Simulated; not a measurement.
The numbers below are computed, except where a source is named.
Species: Am81+. Configuration: [Ne] 3s2 3p1.75 4f0.25 (fractional occupations, a model configuration).

Code: a radial shooting solver on a logarithmic mesh with Libxc functionals. Model: scalar-relativistic Kohn-Sham, r2SCAN, spin-polarised, spherical densities, finite nucleus; open shells are filled with parallel spins first (spin-orbit coupling, left out, can overturn this in heavy ions); meta-GGA in the generalised Kohn-Sham scheme; Fermi nuclear charge, rms radius 5.9048 fm.

Energy parts (eV):
| part | energy |
|---|---|
| total | -578781.67 |
| kinetic | 727902.43 |
| electron-nucleus | -1342053.61 |
| Hartree | 41254.99 |
| exchange-correlation | -5885.48 |

Orbitals (lengths in bohr, moments of r in powers of bohr; <r^-3> diverges for s and p1/2):
orbital  occ.  eigenvalue (eV)  <r^-3>
1s up       1        -133505.1       -
1s down     1        -133490.3       -
2s up       1        -31416.87       -
2s down     1        -31409.91       -
2p up       3        -27199.31   55980
2p down     3        -27186.79   55950
3s up       1        -12674.20       -
3s down     1        -12626.76       -
3p up    1.75        -11456.62   16330
3p down     0        -11409.70   16330
3d up       0        -10663.15    1827
3d down     0        -10625.16    1837
4s up       0        -6701.954       -
4s down     0        -6634.783       -
4p up       0        -6213.789    6650
4p down     0        -6138.578    6854
4f up    0.25        -5742.335   229.3
4f down     0        -5675.043   233.4
5f up       0        -3660.881   117.4

The highest occupied level is 4f up at -5742.3 eV. The configuration is held as typed, so some empty levels lie below it. The spin density at the nucleus is -208.4 e/bohr^3 (1s -587.6, 2s 247.7, 3s 131.5). The electron density at the nucleus is 8.726e+06 e/bohr^3 (large components only). The density falls to 0.001 e/bohr^3 at r = 0.53 bohr.

Run time: the run behind this took 0.17 s of wall time on one thread (processor not recorded).
